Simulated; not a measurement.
Pd IV, 43 electrons, occupied as [Ar] 3d10 4s2 4p4 4d7 4f2 (not the ground configuration).

Method: Dirac Kohn-Sham, RPBE, spin-unpolarised, spherical densities, finite nucleus; open shells fill j = l - 1/2 first; Fermi nuclear charge, rms radius 4.5318 fm; computed with a radial shooting solver on a logarithmic mesh with Libxc functionals.

Energy parts (eV):
part                       energy
total                 -137103.509
kinetic                143215.986
electron-nucleus      -329844.396
Hartree                 53391.266
exchange-correlation    -3866.365

Orbitals (lengths in bohr, moments of r in powers of bohr):
orbital  occ.  eigenvalue (eV)   <1/r>  small-component weight
1s1/2       2        -24219.46   48.25                2.84e-02
2s1/2       2        -3589.994   11.09                5.91e-03
2p1/2       2        -3334.450   11.07                5.92e-03
2p3/2       4        -3175.002   10.43                5.69e-03
3s1/2       2        -698.6532   3.867                1.65e-03
3p1/2       2        -597.7859   3.771                1.60e-03
3p3/2       4        -569.9382   3.617                1.53e-03
3d3/2       4        -391.5363   3.449                1.42e-03
3d5/2       6        -385.9761   3.409                1.40e-03
4s1/2       2        -142.8766   1.499                4.30e-04
4p1/2       2        -110.7968   1.391                3.81e-04
4p3/2       2        -105.9496   1.345                3.65e-04
4d3/2       4         -55.7896   1.099                2.57e-04
4d5/2       3         -55.1102   1.088                2.54e-04
4f5/2       2         -13.8306  0.4358                4.55e-05
4f7/2       0         -13.8210  0.4349                4.53e-05
5s1/2       0         -36.8502  0.5904                9.49e-05
5p1/2       0         -28.8435  0.5150                7.47e-05
5p3/2       0         -28.1025  0.5013                7.17e-05

The highest occupied level is 4f5/2 at -13.831 eV. The configuration is held as typed, so some empty levels lie below it. The density falls to 0.001 e/bohr^3 at r = 4.48 bohr. Summed over all electrons, <r^2> = 42.45 bohr^2, which gives a Langevin (diamagnetic) susceptibility term of -33.6 x 10^-6 cm^3/mol. The electron density at the nucleus is 1.329e+05 e/bohr^3.

Time and hardware: the run behind this needed 0.17 s (wall time) on one thread (processor not recorded).
